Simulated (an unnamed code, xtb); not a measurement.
Highest harmonic wavenumber: GFN2-xTB against PBE0 for 9 species with Si–H bonds (cm⁻¹; each level at its own relaxed geometries; xtb for GFN2-xTB; the unnamed code for the rest; where no basis is named, def2-TZVP; DFT functionals carry a dispersion term only where D3 is named).

```tsv
species	quantity	GFN2-xTB
Cl2H4Si2 (SMILES Cl[SiH2][SiH2]Cl), singlet	highest mode	2243
H2O2Si2, bonds 2 H–Si, 4 O–Si (C2v), singlet	highest mode	2415
Cl2H6Si3 (SMILES [SiH3][Si@H](Cl)[SiH2]Cl), singlet	highest mode	2257
F2H4Si3, F[Si]1(F)[SiH2][SiH2]1 (C2v), singlet	highest mode	2160
C2H5ClSi2 (SMILES [SiH3][SiH2]C#CCl), singlet	highest mode	2261
Cl2H4OSi2 (SMILES [SiH3]O[SiH](Cl)Cl), singlet	highest mode	2370
C2H3FSi (SMILES FC#C[SiH3]), singlet	highest mode	2387
tetrasilane (SMILES [SiH3][SiH2][SiH2][SiH3]), singlet	highest mode	2235
H6OSi3, [SiH3][Si@H]1O[SiH2]1 (C1), singlet	highest mode	2321
```

Problem. In which direction, and by how much, should these GFN2-xTB values differ from PBE0?

Solution. Over these rows GFN2-xTB lies above PBE0 in 7 and below it in 2. Mean signed difference +25.9 cm⁻¹ (median +11.4), mean absolute 45.7 cm⁻¹. Range: -81 (F2H4Si3, F[Si]1(F)[SiH2][SiH2]1 (C2v), singlet) to +154 (H2O2Si2, bonds 2 H–Si, 4 O–Si (C2v), singlet); nearest: C2H5ClSi2 (SMILES [SiH3][SiH2]C#CCl), singlet.

```
species                                                     quantity  GFN2-xTB   PBE  PBE0  GFN2-xTB − PBE0
------------------------------------------------------  ------------  --------  ----  ----  ---------------
Cl2H4Si2 (SMILES Cl[SiH2][SiH2]Cl), singlet             highest mode      2243  2184  2250               -8
H2O2Si2, bonds 2 H–Si, 4 O–Si (C2v), singlet            highest mode      2415  2194  2261             +154
Cl2H6Si3 (SMILES [SiH3][Si@H](Cl)[SiH2]Cl), singlet     highest mode      2257  2179  2244              +14
F2H4Si3, F[Si]1(F)[SiH2][SiH2]1 (C2v), singlet          highest mode      2160  2169  2241              -81
C2H5ClSi2 (SMILES [SiH3][SiH2]C#CCl), singlet           highest mode      2261  2174  2258               +3
Cl2H4OSi2 (SMILES [SiH3]O[SiH](Cl)Cl), singlet          highest mode      2370  2246  2315              +55
C2H3FSi (SMILES FC#C[SiH3]), singlet                    highest mode      2387  2279  2376              +11
tetrasilane (SMILES [SiH3][SiH2][SiH2][SiH3]), singlet  highest mode      2235  2169  2229               +6
H6OSi3, [SiH3][Si@H]1O[SiH2]1 (C1), singlet             highest mode      2321  2176  2242              +79
```

Modes are matched by rank, not by symmetry. PBE0 is itself an approximate functional, so these are differences between two approximations. How the rows were picked: each rests on the lowest structure that PBE0 found for a species, here main-group singlets alone with hydrogen on one element at most, and only if it has the bonds drawn (isomer and cluster sets apart). 53 such values of this class stand on points that pass the checks (modes over 15 cm⁻¹, clear bonding, no singlet with degenerate open orbitals and, where defined, T1 under 0.022 for singlets or 0.03 for open shells and <S²> within 0.1 of the pure value); species with a large T1 in CCSD(T) are not taken. For 25 of them GFN2-xTB reaches like points (same bonds, angles within 12°, torsions within 30°, angle sums at three-coordinate atoms within 8°) that pass too; the other 28 are left out, so the spread may be understated. These 9, one a species, are a random draw from those not tabulated elsewhere. Differences are taken before rounding.
